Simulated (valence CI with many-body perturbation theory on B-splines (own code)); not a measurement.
# Hyperfine factors and g values of Mt102+

Calculated by relativistic CI+MBPT: five valence electrons over a frozen Dirac-Fock core [He], radial functions for each j: 9 s, 9 p, 8 d, 6 f, 3 g, 1 h, with the one-electron correlation potential Σ1, the two-electron term Σ2, the three-electron term Σ3, Breit, model QED; selected CI, second order for the rest (own B-spline code, finite nucleus).

The last digits are not significant, and no measured levels were compared; by estimate large intervals hold to a few tenths of a per cent, small ones and those within an open d or f shell to about a per cent. Among the levels kept, up to 1600 cm⁻¹ of a level comes from second order outside the variational space, and about a tenth of that is noise between levels of different J, which matters for small intervals.

A/g_I is the dipole constant over the nuclear g factor μ/I (μ in nuclear magnetons, uniformly magnetised nucleus), B/Q the quadrupole constant per barn. Both hold the static response of the core; the bare values leave it out. Large factors of s and p1/2 electrons are usually good to 5 to 10 %; those of open d and f shells near neutrality can be off by tens of per cent, and small factors of p3/2, d and f electrons come from cancelling terms and can be off by a factor of two or in sign, in half-filled shells by more. B is blank for J = 1/2, where it vanishes, and for nearly pure S terms. Energies count from the lowest level.

Levels are named by their leading jj configuration (3d3/2^4 stands for four electrons in 3d with j = 3/2), which in mixed levels can hold well under half, so a name can repeat and another be missing. Letters in brackets count levels of one name in rising energy.

```csv
Level,E (Ry),g,A/g_I (MHz),A/g_I bare,B/Q (MHz/b),B/Q bare
(2s^2 2p1/2^2 2p3/2) J=3/2,0.0,1.256,3030000,3080000,6540000,6550000
(2s^2 2p1/2 2p3/2^2) J=3/2,702.2,1.396,-1.32e+07,-1.31e+07,143000,144000
(2s^2 2p1/2 2p3/2^2) J=5/2,703.2,1.109,1.93e+07,1.93e+07,-6470,-6480
(2s^2 2p1/2 2p3/2^2) J=1/2,711.2,0.534,8.44e+07,8.42e+07,,
(2s 2p1/2^2 2p3/2^2) J=5/2,748.1,1.381,4.44e+07,4.40e+07,338000,339000
(2s 2p1/2^2 2p3/2^2) J=1/2,762.3,1.886,2.10e+08,2.08e+08,,
(2s 2p1/2^2 2p3/2^2) J=3/2,762.5,1.128,-3.84e+07,-3.79e+07,-288000,-288000
(2s^2 2p1/2^2 3s) J=1/2,1338.1,1.953,6.04e+07,6.00e+07,,
(2s^2 2p1/2^2 3p1/2) J=1/2,1352.0,0.612,2.59e+07,2.59e+07,,
(2s^2 2p3/2^3) J=3/2,1417.9,1.249,3070000,3130000,-6740000,-6740000
(2s 2p1/2 2p3/2^3) J=3/2 [a],1456.0,1.558,4.32e+07,4.28e+07,-5100000,-5110000
(2s 2p1/2 2p3/2^3) J=5/2,1458.7,1.231,6.09e+07,6.06e+07,-6980000,-6990000
(2s 2p1/2 2p3/2^3) J=3/2 [b],1469.2,0.934,1380000,1670000,-2580000,-2580000
(2s 2p1/2 2p3/2^3) J=1/2,1469.4,1.292,-9.35e+07,-9.26e+07,,
(2p1/2^2 2p3/2^3) J=3/2,1520.2,1.253,2900000,3040000,-6610000,-6620000
(2s^2 2p1/2^2 3p3/2) J=3/2,1560.0,1.299,960000,985000,2180000,2180000
(2s^2 2p1/2^2 3d3/2) J=3/2,1570.3,0.763,540000,540000,406000,407000
(2s^2 2p1/2^2 3d5/2) J=5/2,1613.4,1.168,174000,174000,375000,376000
(2s^2 2p1/2^2 4s) J=1/2,2022.5,1.975,2.43e+07,2.41e+07,,
(2s^2 2p1/2^2 4p1/2) J=1/2,2027.9,0.637,1.06e+07,1.06e+07,,
(2s^2 2p1/2 2p3/2 3s) J=3/2 [a],2044.1,1.614,5120000,5060000,4360000,4370000
(2s^2 2p1/2 2p3/2 3s) J=5/2,2044.9,1.249,3.09e+07,3.09e+07,6550000,6560000
(2s^2 2p1/2 2p3/2 3s) J=1/2,2045.4,1.258,-4.33e+07,-4.30e+07,,
(2s^2 2p1/2 2p3/2 3s) J=3/2 [b],2046.0,0.889,1.96e+07,1.97e+07,3630000,3630000
(2s^2 2p1/2 2p3/2 3p1/2) J=1/2,2057.4,1.701,-3.18e+07,-3.16e+07,,
(2s^2 2p1/2 2p3/2 3p1/2) J=3/2 [a],2057.6,1.073,1.53e+07,1.54e+07,1290000,1290000
(2s^2 2p1/2 2p3/2 3p1/2) J=5/2,2057.9,0.983,2.40e+07,2.40e+07,6510000,6520000
(2s^2 2p1/2 2p3/2 3p1/2) J=3/2 [b],2066.0,1.252,4880000,4940000,6610000,6620000
(2s 2p1/2^2 2p3/2 3s) J=5/2,2085.3,1.522,5.60e+07,5.56e+07,6610000,6610000
(2s 2p1/2^2 2p3/2 3s) J=3/2 [a],2089.4,1.352,6.24e+07,6.19e+07,3310000,3320000
(2s 2p1/2^2 2p3/2 3s) J=1/2,2098.1,0.804,-8.54e+07,-8.44e+07,,
(2s 2p1/2^2 2p3/2 3s) J=3/2 [b],2099.9,1.333,-2.14e+07,-2.11e+07,4820000,4820000
(2s 2p1/2^2 2p3/2 3p1/2) J=5/2,2100.0,1.255,4.91e+07,4.87e+07,6540000,6550000
(2s 2p1/2^2 2p3/2 3p1/2) J=3/2 [a],2100.5,1.577,6.16e+07,6.11e+07,4510000,4510000
(2s 2p1/2^2 2p3/2 3p1/2) J=3/2 [b],2111.7,0.928,-2.47e+07,-2.43e+07,3540000,3550000
(2s 2p1/2^2 2p3/2 3p1/2) J=1/2,2111.8,1.248,-7.38e+07,-7.30e+07,,
(2s^2 2p1/2^2 4p3/2) J=3/2,2113.7,1.314,663000,672000,977000,978000
(2s^2 2p1/2^2 4d3/2) J=3/2,2117.6,0.781,-21100,-17100,227000,227000
(2s^2 2p1/2^2 4d5/2) J=5/2,2136.0,1.182,80500,80400,170000,170000
(2s^2 2p1/2^2 4f5/2) J=5/2,2137.5,0.838,56800,56900,52400,52600
```

Timing: the run behind this took 2.8 min on one thread of Arm Neoverse V1. The host was shared, so the time is rough.
